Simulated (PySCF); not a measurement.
C4H5O3S (charge -1).
SMILES with atom numbers: `[CH2:1]=[CH:2]/[CH:3]=[CH:4]\[S:5](=[O:6])(=[O:7])[O-:8]` (hydrogens: H9, H10 on C1; H11 on C2; H12 on C3; H13 on C4)

Structure optimised with GFN2-xTB, isolated species.

**Question.** Give the optimised bond lengths and angles.

**Answer.** 
```json
{"bond": "C1=C2", "length (pm)": "133.0", "order": "double"}
{"bond": "C2–C3", "length (pm)": "144.4", "order": "single"}
{"bond": "C3=C4", "length (pm)": "132.5", "order": "double"}
{"bond": "C4–S5", "length (pm)": "181.9", "order": "single"}
{"bond": "S5=O6, S5=O7, S5–O8", "length (pm)": "146.2", "order": "double/single"}
{"bond": "C1–H9", "length (pm)": "108.2", "order": "single"}
{"bond": "C1–H10", "length (pm)": "107.8", "order": "single"}
{"bond": "C2–H11", "length (pm)": "107.9", "order": "single"}
{"bond": "C3–H12", "length (pm)": "109.1", "order": "single"}
{"bond": "C4–H13", "length (pm)": "107.7", "order": "single"}
```

Bonds in one row agree within 1 pm and their mean is given. Orders are formal, as drawn. A selection of angles:
```json
{"angle": "C1–C2–C3", "degrees": "123.4"}
{"angle": "C2–C3–C4", "degrees": "121.7"}
{"angle": "C3–C4–S5", "degrees": "121.6"}
{"angle": "C4–S5–O6", "degrees": "104.9"}
{"angle": "C4–S5–O7", "degrees": "103.8"}
{"angle": "O6–S5–O7", "degrees": "113.9"}
```

Dihedral angles: C1–C2–C3–C4 180° (antiperiplanar); C2–C3–C4–S5 0° (synperiplanar); C3–C4–S5–O6 60° (synclinal).

The 3 C–C bonds span 1.325 Å (C3=C4, drawn double) to 1.444 Å (C2–C3, drawn single), a spread of 0.119 Å. C3 (alkene CH carbon) is planar (angles 121.8°, 121.7° and 116.4°, sum 360.0°, 0.00 Å off the plane of its three neighbours). All 3 O–S bonds measure 1.461 to 1.463 Å. C1 (terminal =CH2 carbon) is planar (angles 122.3°, 121.7° and 116.0°, sum 360.0°, 0.00 Å off the plane of its three neighbours). C2 (alkene CH carbon) is planar (angles 123.4°, 122.1° and 114.5°, sum 360.0°, 0.00 Å off the plane of its three neighbours). Of the pairs four or more bonds apart, S5···H11 is among the closest relative to their van der Waals radii: 2.50 Å, 83 % of the sum of Bondi's values. C4 (alkene CH carbon) is planar (angles 123.8°, 121.6° and 114.6°, sum 360.0°, 0.00 Å off the plane of its three neighbours).

Point group: Cs (tolerance 0.08 Å). Stationary, but not proved a minimum.

One conformer stands for the species.

These are computed values.

The PBE0/pcSseg-1 NMR shielding run behind this (13 atoms in its input) took 20 s of wall time on one thread (processor not recorded).
